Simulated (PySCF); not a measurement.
Species: C4H9NO2SSi.
SMILES: `O=S1(=O)C=C[C@@H](N[SiH3])C1`

The closed-shell ground state was solved at several levels (PySCF, density fitting, gas phase, non-relativistic). Isolated species at its PBE0-D3(BJ)/def2-SVP geometry (one conformer only).

| level | basis functions | HOMO (eV) | LUMO (eV) | gap (eV) | dipole (D) |
| --- | --- | --- | --- | --- | --- |
| CAM-B3LYP/def2-SVPD | 269 | -8.92 | -0.23 | 8.69 | 5.49 |
| CAM-B3LYP/pcSseg-1 | 212 | -8.83 | -0.10 | 8.73 | 5.30 |

Problem. What might PBE0/pcSseg-1 (212 basis functions) give for the same quantities?

Solution. HOMO -7.47 eV, LUMO -1.26 eV, gap 6.21 eV, dipole 5.17 D.

Problem. Over all these levels, which gives the widest orbital gap and which the narrowest?

Solution. CAM-B3LYP/pcSseg-1 (range-separated hybrid) has the widest, 8.73 eV, and PBE0/pcSseg-1 (global hybrid, 25 % exact exchange) the narrowest, 6.21 eV. The two share the basis. From the narrowest to the widest the HOMO moves by -1.36 eV and the LUMO by +1.16 eV.

Problem. How far do the dipole and the HOMO energy spread over the levels?

Solution. The dipole runs from 5.17 to 5.49 D (mean 5.32 D) and the HOMO from -8.92 to -7.47 eV.

Wall time of the runs with 18 atoms in the input: PBE0/pcSseg-1 NMR shielding, 59 s; CAM-B3LYP/pcSseg-1 NMR shielding, 68 s; TDDFT CAM-B3LYP/def2-SVPD, 15 min. They ran on one thread (processor not recorded). Each time covers all that its run computed.
